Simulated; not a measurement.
The numbers below are computed, except where a source is named.
Valence configurations of Fm (all share [Rn]). Level of theory: scalar-relativistic Kohn-Sham, BLYP, spin-polarised, spherical densities, point nucleus; open shells are filled with parallel spins first (spin-orbit coupling, left out, can overturn this in heavy ions) (a radial shooting solver on a logarithmic mesh with Libxc functionals). Energies are relative to 5f12 7s2; eigenvalues in eV for spin up.

valence                   E (eV)  moment (Bohr magnetons)    e(5f)   e(6d)   e(7p)   e(7s)
5f12 7s2                   0.000                        2   -5.250       -       -  -4.011
5f12.5 7s1.5               0.310                        2   -2.698       -       -  -3.598
5f12 6d1 7s1               3.164                        4   -5.183  -0.798       -  -4.437
5f11.5 6d1 7s1.5           3.762                        4   -7.548  -1.160       -  -4.650
5f11.5 6d0.5 7s1.5 7p0.5   3.898                        4   -8.665  -1.848  -1.413  -5.249
5f11 7s2 7p1               6.308                        4  -12.909       -  -1.901  -6.312
5f10 6d2 7s2              13.385                        6  -14.904  -2.760       -  -5.506
5f10 6d4                  18.176                        8  -13.083  -2.047       -       -
5f10 7s2 7p2              18.683                        6  -20.848       -  -2.874  -8.353

NIST lists [Rn] 5f12 7s2 as the ground configuration; this level of theory agrees among the configurations tried. The energies are those of spherical high-spin densities, not of single terms. No valid solution was reached for [Rn] 5f13 7s1.

Timing: 10 timed runs behind this (1 unconverged or failed) lasted 0.43 to 4.7 s of wall time each (median 0.46 s), on one thread (processor not recorded).
